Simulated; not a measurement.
Kinetic energies: the exact non-interacting value of the Kohn-Sham orbitals and orbital-free approximations, as 100 (|E| - |E exact|)/|E exact|, negative where the magnitude is too small. Species: Rg [Rn] 5f14 6d10 7s1; P [Ne] 3s2 3p3; Mg2+ [Ne]; Sb4+ [Kr] 4d10 5s1. Method: non-relativistic Kohn-Sham, exchange-only B88, spin-polarised, spherical densities, point nucleus; computed with a radial shooting solver on a logarithmic mesh with Libxc functionals. Every spin shell is full or empty, so the densities are truly spherical. Functionals are evaluated on that one density, not self-consistently.

functional            Rg        P     Mg2+     Sb4+
exact (hartree)  40076.4  340.711  198.833  6310.20
Thomas-Fermi       -4.14    -7.38    -7.93    -5.26
von Weizsacker    -68.31   -38.10   -33.41   -58.68
TF + vW           +27.55   +54.52   +58.67   +36.06
TF + vW/9          -0.62    -0.50    -0.53    -0.67
LC94               +0.04    +0.18    +0.08    +0.07
APBEK              +0.05    +0.31    +0.21    +0.12
revAPBEK           +0.17    +0.69    +0.64    +0.30
Pearson            -0.74    -1.60    -1.99    -0.91
PG1               +10.94   +25.44   +28.19   +14.98

Time and hardware: 4 timed runs behind this needed 0.16 to 0.54 s of wall time each, on one thread of Arm Neoverse N1. The hosts were shared with other jobs.
